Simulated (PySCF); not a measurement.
CH₇BO₂Si. Atoms are numbered in the order given.

```xyz
12

Si     1.6868     0.6902    -0.0053
C     -0.0585     0.6415    -0.7292
B     -0.9817    -0.4116     0.0204
O     -0.6740    -1.7411     0.0507
O     -2.1109    -0.0649     0.7023
H      2.5445     1.7008    -0.6915
H      1.6428     1.0075     1.4517
H      2.3285    -0.6507    -0.1709
H      0.0468     0.3560    -1.7919
H     -0.4766     1.6624    -0.7157
H      0.1402    -1.9595    -0.4155
H     -2.3032     0.8772     0.6574
```
Charge 0, spin multiplicity 1.

Geometry: B3LYP-D3(BJ)/def2-SVP. This is a generated structure with no PubChem entry under its InChIKey; it may be hypothetical. One conformer was computed; it need not be the lowest.

Method: M06-2X/def2-TZVP (PySCF).

Atomic charges (e):

```
atom  Löwdin    IAO  meta-Löwdin  Mulliken
----  ------  -----  -----------  --------
Si1     0.27   0.66            …      0.20
C2     -0.35  -0.74        -0.59     -0.57
B3     -0.96   0.55         0.48      0.34
O4      0.19  -0.57        -0.53     -0.43
O5      0.19  -0.56        -0.53     -0.42
H6     -0.04  -0.13            …     -0.03
H7     -0.03  -0.13            …     -0.02
H8     -0.04  -0.14            …     -0.04
H9      0.17   0.16            …      0.18
H10     0.16   0.15            …      0.15
H11     0.21   0.37         0.35      0.33
H12     0.21   0.37         0.35      0.33
```

Task: Some entries are withheld; supply them. (An estimate is asked for; the answer gives what the named calculation found.)

Result: 
- Si1, meta-Löwdin: 0.52
- H6, meta-Löwdin: -0.10
- H7, meta-Löwdin: -0.10
- H8, meta-Löwdin: -0.11
- H9, meta-Löwdin: 0.14
- H10, meta-Löwdin: 0.12

Computed Mayer and Wiberg (Löwdin basis) orders of the bonds:
| bond | Mayer | Wiberg |
|---|---|---|
| Si1–C2 | 0.97 | 1.14 |
| C2–B3 | 1.00 | 1.25 |
| B3–O4 | 1.30 | 1.97 |
| B3–O5 | 1.33 | 1.99 |
| Si1–H6 | 0.97 | 0.95 |
| Si1–H7 | 0.97 | 0.95 |
| Si1–H8 | 0.96 | 0.94 |
| C2–H9 | 0.92 | 0.80 |
| C2–H10 | 0.94 | 0.81 |
| O4–H11 | 0.87 | 0.95 |
| O5–H12 | 0.88 | 0.95 |
